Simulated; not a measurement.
Reactions of `F[CH2][GeH2][Br]`.

Program: an electronic-structure code. Geometries: PBE0-D4/def2-TZVP. ΔE: electronic, gas phase. CCSD(T)/CBS is the MP2 limit (def2-TZVPP, def2-QZVPP) plus CCSD(T) − MP2 in def2-TZVPP, frozen cores. This one scheme is used for every species. Triplets are unrestricted, without spin–orbit coupling. For Br, Ge outer-core shells are correlated without core-valence functions, which leaves a few kJ/mol of doubt a bond. Scalar relativity is left out up to krypton. One conformer a species, not always the lowest.

```csv
reaction,CCSD/CBS(def2) (eV)
`F[CH2][GeH2][Br]` + H–F → `[F][GeH2][Br]` + `CF`,-0.82
`F[CH2][GeH2][Br]` + HBr → `[Br][GeH2][Br]` + `CF`,-1.07
`F[CH2][GeH2][Br]` + NH₃ → `[NH2][GeH2][CH2]F` + HBr,0.88
`F[CH2][GeH2][Br]` → `FCBr` + `[GeH2]`,2.86
`F[CH2][GeH2][Br]` → `[CH2]` (triplet) + `[F][GeH2][Br]`,3.00
`F[CH2][GeH2][Br]` → `[CH]F` + `[GeH3][Br]`,3.87
`F[CH2][GeH2][Br]` → `CF` + `[GeH][Br]`,0.86
`F[CH2][GeH2][Br]` + HCl → `F[CH2][GeH2][Cl]` + HBr,0.14
`F[CH2][GeH2][Br]` + HCl → `[Cl][GeH2][Br]` + `CF`,-0.98
`F[CH2][GeH2][Br]` + `N[SiH3]` → `FCN[SiH3]` + `[GeH3][Br]`,0.10
```

Question: Give the CCSD(T)/CBS values in the same order. (Estimate.)

Answer: the program gave: -0.80, -1.06, 0.87, 2.88, 3.12, 3.90, 0.89, 0.14, -0.97, 0.10 eV.

Largest T1 diagnostic: 0.018, for `[CH]F`.

Wall times of runs on species here (2 to 10 atoms): PBE0-D4/def2-TZVPP single point (19 runs), 0.15 to 3.3 s each; MP2/def2-QZVPP single point (10 runs), 4.4 to 23 s each. They ran on 2 to 4 threads of various AMD EPYC and Arm Neoverse processors (where recorded). Some hosts were shared, so the times are rough. The program was a development build.
